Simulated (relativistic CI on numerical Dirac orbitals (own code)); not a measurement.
## Fr³³⁺: computed level list

Calculated at this level of theory: Dirac-Coulomb-Breit CI, orbitals from a KLI potential per configuration, model QED, unscaled Slater integrals (own radial code, finite nucleus).

Configuration list (outside the closed core [Ar] 3d10 4p6 4d10): 4s2.4f8, 4s2.4f7.5s, 4s2.4f6.5s2, 4s.4f9, 4f10, 4f9.5s. Levels of other configurations are missing.

The lowest level is 4s2.4f8 7F_6, with 50 % of that term; Hund's rules for 4s2.4f8 give 7F with J = 6, in agreement.

| No. | Configuration | Term | J | E (eV) | % | Next component (%) | jj configuration (%) |
| --- | --- | --- | --- | --- | --- | --- | --- |
| 1 | 4s2.4f8 | 7F | 6 | 0.0000 | 50 | 32 5G | 4f7/2^2 (56) |
| 2 | 4s2.4f8 | 5D | 4 | 2.0551 | 33 | 21 7F | 4f7/2^2 (68) |
| 3 | 4s2.4f8 | 7F | 5 | 4.9221 | 66 | 19 5G | 4f5/2^5 4f7/2^3 (65) |
| 4 | 4s2.4f8 | 7F | 2 | 5.3298 | 28 | 26 5D | 4f7/2^2 (54) |
| 5 | 4s2.4f8 | 7F | 3 | 6.4973 | 51 | 24 5D | 4f5/2^5 4f7/2^3 (69) |
| 6 | 4s2.4f8 | 7F | 0 | 7.7820 | 43 | 32 5D | 4f5/2^5 4f7/2^3 (34) |
| 7 | 4s2.4f8 | 7F | 6 | 8.0748 | 24 | 18 3K | 4f5/2^5 4f7/2^3 (45) |
| 8 | 4s2.4f8 | 7F | 1 | 8.2132 | 54 | 31 5D | 4f5/2^5 4f7/2^3 (61) |
| 9 | 4s2.4f8 | 7F | 4 | 10.5404 | 28 | 17 3H | 4f5/2^5 4f7/2^3 (47) |
| 10 | 4s2.4f8 | 5L | 10 | 10.9984 | 49 | 34 3M | 4f5/2^5 4f7/2^3 (86) |
| 11 | 4s2.4f8 | 5H | 7 | 11.6945 | 23 | 23 3I | 4f5/2^5 4f7/2^3 (93) |
| 12 | 4s2.4f8 | 5D | 4 | 12.6695 | 37 | 35 7F | 4f5/2^4 4f7/2^4 (65) |
| 13 | 4s2.4f8 | 5H | 5 | 12.8656 | 26 | 16 3H | 4f5/2^5 4f7/2^3 (77) |
| 14 | 4s2.4f8 | 3K | 8 | 12.9750 | 28 | 24 5L | 4f5/2^5 4f7/2^3 (84) |
| 15 | 4s2.4f8 | 5L | 9 | 13.4848 | 41 | 24 5K | 4f5/2^5 4f7/2^3 (73) |
| 16 | 4s2.4f8 | 5G | 3 | 13.7327 | 29 | 19 5H | 4f5/2^5 4f7/2^3 (75) |
| 17 | 4s2.4f8 | 7F | 2 | 14.0659 | 48 | 16 3P | 4f5/2^4 4f7/2^4 (51) |
| 18 | 4s2.4f8 | 5H | 6 | 14.3784 | 19 | 16 3H | 4f5/2^5 4f7/2^3 (70) |
| 19 | 4s2.4f8 | 5G | 5 | 14.9051 | 24 | 18 3H | 4f5/2^5 4f7/2^3 (90) |
| 20 | 4s2.4f8 | 5G | 2 | 15.0465 | 49 | 28 3F | 4f5/2^5 4f7/2^3 (64) |
| 21 | 4s2.4f8 | 5I | 7 | 15.9041 | 25 | 23 3I | 4f5/2^5 4f7/2^3 (79) |
| 22 | 4s2.4f8 | 3H | 6 | 16.0637 | 24 | 16 5L | 4f5/2^4 4f7/2^4 (54) |
| 23 | 4s2.4f8 | 7F | 0 | 16.8189 | 35 | 34 1S | 4f5/2^4 4f7/2^4 (47) |
| 24 | 4s2.4f8 | 5F | 4 | 16.9493 | 30 | 19 5G | 4f5/2^5 4f7/2^3 (51) |
| 25 | 4s2.4f8 | 3G | 5 | 17.0726 | 24 | 23 3H | 4f5/2^5 4f7/2^3 (49) |
| 26 | 4s2.4f8 | 5D | 3 | 17.2587 | 32 | 21 5F | 4f5/2^5 4f7/2^3 (68) |
| 27 | 4s2.4f8 | 5P | 2 | 17.8790 | 29 | 23 5D | 4f5/2^5 4f7/2^3 (72) |
| 28 | 4s2.4f8 | 5H | 7 | 17.9506 | 41 | 32 5L | 4f5/2^4 4f7/2^4 (90) |
| 29 | 4s2.4f8 | 3H | 4 | 18.2565 | 33 | 21 5H | 4f5/2^5 4f7/2^3 (66) |
| 30 | 4s2.4f8 | 5G | 6 | 18.5329 | 35 | 27 5H | 4f5/2^5 4f7/2^3 (61) |
| 31 | 4s2.4f8 | 3K | 8 | 18.5400 | 28 | 19 5K | 4f5/2^5 4f7/2^3 (51) |
| 32 | 4s2.4f8 | 5L | 8 | 19.0555 | 28 | 22 5I | 4f5/2^4 4f7/2^4 (69) |
| 33 | 4s2.4f8 | 5L | 10 | 19.1231 | 32 | 30 3O | 4f5/2^4 4f7/2^4 (84) |
| 34 | 4s2.4f8 | 3P | 2 | 19.1400 | 28 | 27 5F | 4f5/2^4 4f7/2^4 (45) |
| 35 | 4s2.4f8 | 5L | 9 | 19.3747 | 39 | 21 5K | 4f5/2^4 4f7/2^4 (70) |
| 36 | 4s2.4f8 | 5F | 1 | 19.3856 | 44 | 30 3D | 4f5/2^5 4f7/2^3 (54) |
| 37 | 4s2.4f8 | 3G | 5 | 19.8136 | 18 | 17 5G | 4f5/2^5 4f7/2^3 (54) |
| 38 | 4s2.4f8 | 5G | 4 | 19.9469 | 30 | 22 5I | 4f5/2^4 4f7/2^4 (76) |
| 39 | 4s2.4f8 | 5H | 6 | 20.2064 | 46 | 16 3I | 4f5/2^4 4f7/2^4 (76) |
| 40 | 4s2.4f8 | 3D | 3 | 20.4809 | 26 | 16 5D | 4f5/2^4 4f7/2^4 (43) |
| 41 | 4s2.4f8 | 5I | 5 | 20.8021 | 26 | 23 5G | 4f5/2^4 4f7/2^4 (84) |
| 42 | 4s2.4f8 | 3O | 12 | 21.3486 | 72 | 28 1Q | 4f5/2^4 4f7/2^4 (98) |
| 43 | 4s2.4f8 | 5H | 3 | 21.4027 | 48 | 14 5G | 4f5/2^4 4f7/2^4 (74) |
| 44 | 4s2.4f8 | 3O | 11 | 21.4935 | 52 | 48 3N | 4f5/2^4 4f7/2^4 (99) |
| 45 | 4s2.4f8 | 5D | 4 | 21.5552 | 22 | 21 5G | 4f5/2^4 4f7/2^4 (66) |

Energies count from the lowest computed level. Filled j subshells are mostly left out of the jj labels.

The mean weight of the leading LS term, summed over parents, in these 45 levels is 35 %, and that of the leading jj configuration (from the same eigenvectors) 67 %, so jj coupling describes them better and the LS labels are nominal.

At this charge energies of transitions that change n are usually good to better than 1 %, and those within a shell (Δn = 0) to a few per cent. Terms inside the open d or f shell come out 10 to 20 % too wide with unscaled integrals.

LS names give the leading component of a level, which can be under half, so a name can repeat, a term be missing and a line seem to break the LS rules.

Time and hardware: the run behind this took 0.74 s of wall time on one thread (processor not recorded).
